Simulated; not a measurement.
Total energies of NbSe(SMe)3 (C₃H₉NbS₃Se) from the program at PBE-D4/def2-SVP, gas phase (1 Eh = 27.2114 eV = 2625.5 kJ/mol). The reference geometry is relaxed at PBE-D4/def2-SVP.

```
atom   x (Å)   y (Å)   z (Å)
 Nb1  -0.057  -0.351   0.123
 Se2   0.298   1.812  -0.575
  S3  -1.350  -0.363   2.088
  C4  -2.536   1.043   1.977
  H5  -1.982   2.001   1.987
  H6  -3.201   0.978   2.859
  H7  -3.139   0.969   1.054
  S8   2.001  -1.406   0.550
  C9   3.161  -0.128   1.196
 H10   3.358   0.628   0.413
 H11   4.099  -0.649   1.469
 H12   2.737   0.363   2.091
 S13  -1.202  -1.552  -1.544
 C14  -0.626  -0.923  -3.177
 H15  -0.921   0.137  -3.295
 H16  -1.112  -1.543  -3.954
 H17   0.472  -1.017  -3.263
```

```csv
state,geometry,energy (Eh)
charge 0 singlet,reference,-3771.27834
charge 1 doublet,reference,-3770.97771
free Nb atom (sextet),–,-56.82335
free Se atom (triplet),–,-2400.83018
free S atom (triplet),–,-397.80063
free C atom (triplet),–,-37.75124
free H atom (doublet),–,-0.49863
```

In the def2 sets Nb takes a core potential; there is no spin–orbit coupling.

Work out the vertical ionisation energy to the doublet.

E(charge 1 doublet) − E(charge 0 singlet) = -3770.97771 − (-3771.27834) = 0.30063 Eh = 8.18 eV. For comparison, −ε of the highest occupied level is 5.93 eV at this level, 2.25 eV less.

What is the binding energy per atom against free atoms?

Atoms: 1 × (-56.82335) + 1 × (-2400.83018) + 3 × (-397.80063) + 3 × (-37.75124) + 9 × (-0.49863) = -3768.79681 Eh. Binding: -3768.79681 − (-3771.27834) = 2.48153 Eh = 67.53 eV, or 3.97 eV for each of 17 atoms (no zero-point energy, no counterpoise term).

At PBE-D4/def2-SVP the gap within one spin of the charge 1 doublet nearly closes, so an electron or hole may be smeared out by delocalisation error.

Timing: of two timed runs behind this (PBE-D4/def2-SVP single point; inputs of 17 atoms), the shorter took 6.5 s of wall time and the longer 16 s, on 4 threads of Intel Xeon at 2.5 GHz. Launch command: `dft run in.yaml --threads 4 --pin off --events-out ev --progress --plain --max-ram 4787MiB`. The hosts were shared with other jobs. The program was a development build.
